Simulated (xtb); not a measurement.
xtb input:

```bash
xtb mol.xyz --gfn 2 --sp --chrg 0 --uhf 0
```
mol.xyz:
```
2

B     -0.00000000    -0.00000000    -1.23654521
Cl     0.00000000     0.00000000     0.36368977
```

### Question
Predict the final energy.

### Answer
-5.70362 Eh (GFN2-xTB).

This state (charge 0, singlet) is run at the relaxed geometry of the species with charge 1 and multiplicity 2.
